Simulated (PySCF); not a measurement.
Compound: C₄H₅P₃.
Z-matrix (Å and degrees, GFN2-xTB geometry), rows numbered from 1:
```
C 
C   1  1.5116
P   2  1.7435  1  114.05
C   3  1.7283  2  106.69  1   178.32
P   4  1.7290  3  135.00  2    -0.02
C   5  1.7287  4  104.78  3     0.59
P   6  1.7284  5  134.98  4    -0.15
H   1  1.0917  2  110.09  3   -89.51
H   1  1.0895  2  111.12  3    29.63
H   1  1.0895  2  111.17  3   151.29
H   4  1.0886  3  112.05  2   179.90
H   6  1.0885  5  112.94  4   179.44
```

Vertical excitations from PySCF (density fitting, frozen core in the response, grid level 2 and gas phase unless stated; continuum runs use non-equilibrium linear response for the excitations) on a GFN2-xTB geometry. Reference run:

```tsv
settings	S1, eV (f)	S2, eV (f)	S3, eV (f)	S4, eV (f)	S5, eV (f)	S6, eV (f)	T1, eV (Tamm–Dancoff)	mean α (au)
PBE0/def2-SVPD, full TDDFT, 8 singlets	3.59 (0.000)	3.60 (0.013)	3.71 (0.001)	3.74 (0.005)	3.80 (0.011)	4.31 (0.026)	2.64	122.3
```

Question: What do these settings give: wB97X-D/6-31G*, energy threshold 1e-11 Eh, TDA, 3 singlets?

Answer: 
```csv
settings,"S1, eV (f)","S2, eV (f)","S3, eV (f)","S4, eV (f)","S5, eV (f)","S6, eV (f)","T1, eV (Tamm–Dancoff)",mean α (au)
"wB97X-D/6-31G*, energy threshold 1e-11 Eh, TDA, 3 singlets",3.93 (0.005),4.00 (0.000),4.01 (0.034),–,–,–,2.72,106.3
```

S1 moves by +0.34 eV; functional, basis and response scheme change together, so the shift can't be laid on one. States are counted by energy in each run and needn't keep their character from row to row.

All basis functions are spherical, in the Pople sets too.

Question: Give the leading configurations of S1 (H = HOMO, L = LUMO) and the HOMO–LUMO gap of each run.

Answer: 
```tsv
settings	S1 configurations (weight)	S1 (eV)	orbital gap (eV)	S1 − gap (eV)
PBE0/def2-SVPD, full TDDFT, 8 singlets	H−1→L+1 0.49, H−2→L 0.47	3.59	4.84	-1.25
wB97X-D/6-31G*, energy threshold 1e-11 Eh, TDA, 3 singlets	H→L 0.58, H−3→L+1 0.39	3.93	8.24	-4.31
```


The pairwise dispersion term of wB97X-D wasn't added to the energies; at a given geometry it leaves orbitals and properties as they are.

Run times: of two timed runs behind this (inputs of 12 atoms), the shorter needed 12 s of wall time and the longer 85 s, on one thread of Arm Neoverse V2 (where recorded). For example: TDDFT PBE0/def2-SVPD, 85 s. Some hosts were shared with other jobs.
